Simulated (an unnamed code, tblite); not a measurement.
Cost and result up the ladder for fac-W(CS)3(CO)3 (WC6S3O3) (13 atoms). Total charge 0; singlet. Geometry: PBE-D4/def2-SVP.

| atom | x (Å) | y (Å) | z (Å) |
| --- | --- | --- | --- |
| W1 | -0.0424 | 0.0023 | 0.0545 |
| C2 | 0.7155 | 1.6181 | -0.9279 |
| S3 | 1.3136 | 2.8345 | -1.7048 |
| C4 | -0.8088 | -1.7005 | 1.0443 |
| O5 | -1.2156 | -2.6475 | 1.5681 |
| C6 | 1.8040 | -0.8577 | 0.0136 |
| S7 | 3.2234 | -1.5070 | -0.0549 |
| C8 | -1.9517 | 0.9084 | 0.0507 |
| O9 | -2.9922 | 1.4116 | 0.0221 |
| C10 | -0.4559 | -0.8655 | -1.7416 |
| S11 | -0.7374 | -1.5227 | -3.1308 |
| C12 | 0.4316 | 0.9114 | 1.9027 |
| O13 | 0.7160 | 1.4144 | 2.9041 |

The unnamed code on 4 threads of Arm Neoverse V2 on a shared host; xTB runs through tblite. Times are rough, summed over both states, and most runs start from the orbitals of an earlier one. PBE-QIDH/def2-TZVP serves as the yardstick here, not as an exact answer. Differences are given only for rows in sets of like size (and for xTB, whose basis is part of the method), since another set adds its own error. The other state is a triplet at its own geometry.

In the def2 sets W takes a core potential; there is no spin–orbit coupling. The xTB rows come from tblite. Correlated methods freeze 24 core orbitals; core or outer-core shells of W are correlated, in sets that lack core-valence functions. The rows differ in basis, and correlated rows in double-zeta sets carry the largest basis error. The name describes the singlet; other states may take another shape.

Second-order perturbation terms are unreliable where d shells bring near-degenerate states, and here MP2/def2-SVP lies more than 0.4 eV from the median of the functionals without such a term.

Correlated methods converge slowly with the basis, most of all in double-zeta sets.

xTB has no spin-polarisation term.

| level | functions | triplet − singlet (eV) | difference from PBE-QIDH/def2-TZVP (eV) | remarks |
| --- | --- | --- | --- | --- |
| GFN2-xTB | 72 | 2.00 | -0.46 | – |
| PBE0-D4/def2-TZVP | 430 | 2.11 | -0.35 | – |
| PBE-D4/def2-TZVP (with forces) | 430 | 2.13 | -0.33 | – |
| PBE-QIDH/def2-TZVP | 430 | 2.46 | 0.00 | test for broken spin undecided (singlet) |
| r2SCAN-D4/def2-TZVP | 430 | 2.10 | -0.35 | – |
| r2SCANh-D4/def2-TZVP | 430 | 2.09 | -0.37 | – |
| GFN1-xTB | 72 | 2.47 | 0.02 | – |
| MP2/def2-SVP | 212 | 3.40 | – | test for broken spin undecided (singlet) |

Task: Estimate how long each takes.

Result: MP2/def2-SVP 23 s; PBE-D4/def2-TZVP (with forces) 30 s; r2SCAN-D4/def2-TZVP 64 s; PBE0-D4/def2-TZVP 67 s; r2SCANh-D4/def2-TZVP 95 s; PBE-QIDH/def2-TZVP 2.1 min. On shared hardware such times vary by a factor of up to 3.
